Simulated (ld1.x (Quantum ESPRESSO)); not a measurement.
Building the PAW potential for Es (revPBE, scalar-relativistic).

| Item | Value |
| --- | --- |
| Element | einsteinium |
| Generator | ld1.x (Quantum ESPRESSO) 7.5 |
| Type | PAW |
| Functional | revPBE |
| Relativity | scalar-relativistic |
| Frozen core | [Xe] 4f14 5d10 |
| Valence charge | 21 |
| Reference configuration | 5f11 6s2 6p6 6d0 7s2 7p0 |
| Partial waves | 6s (bound): rcut 1.95, rcutus 2.30 bohr; 7s (bound): rcut 1.95, rcutus 2.30 bohr; 6p (bound): rcut 3.00, rcutus 3.25 bohr; 7p (bound, empty): rcut 3.00, rcutus 3.25 bohr; 6d (bound, empty): rcut 3.90, rcutus 4.25 bohr; 6d channel at 0.55 Ry: rcut 3.90, rcutus 4.25 bohr; 5f (bound): rcut 0.75, rcutus 1.05 bohr; 5f channel at 0.25 Ry: rcut 0.75, rcutus 1.05 bohr |
| Local potential | all-electron potential smoothed inside 2.85 bohr (lloc = -1) |
| Core correction | a·sin(br)/r model core, default radius (ld1.x builds one for every PAW set, though the input has nlcc=.false.) |
| Augmentation charge | BESSEL, radius 0.65 bohr |

Poles of the logarithmic derivatives, all-electron (AE) and pseudo (PS). s: poles at 0.1, 2.7 (AE) and 0.1, 2.5 (PS) Ry. p: poles at -1.8, 0.8, 3.8 (AE) and -4.3, -1.8, 0.5, 2.2 (PS) Ry. d: poles at 0.2, 2.1 (AE) and 0.1, 0.6 (PS) Ry. f: poles at -0.3, 1.6, 4.1 (AE) and -0.3, 1.6, 4.1 (PS) Ry. Test radius 4.59 bohr.

- Configuration tests: test run stopped at test 1 of 7 (negative rho)
- Lowest eigenvalue of the overlap operator: -2.37 (d channel); it is negative, so in a basis up to 400 Ry S is not positive definite and the file is unfit for use

The ghost test of this file was not conclusive. Its overlap operator is not positive definite in a basis up to 400 Ry (lowest eigenvalue p -0.48, d -2.37), so the file is unfit for use: the generalised eigenproblem breaks down once the basis is large enough, and its test numbers describe a broken file.

Timing: the calculation behind this took 2.5 s of wall time on one thread (processor not recorded).
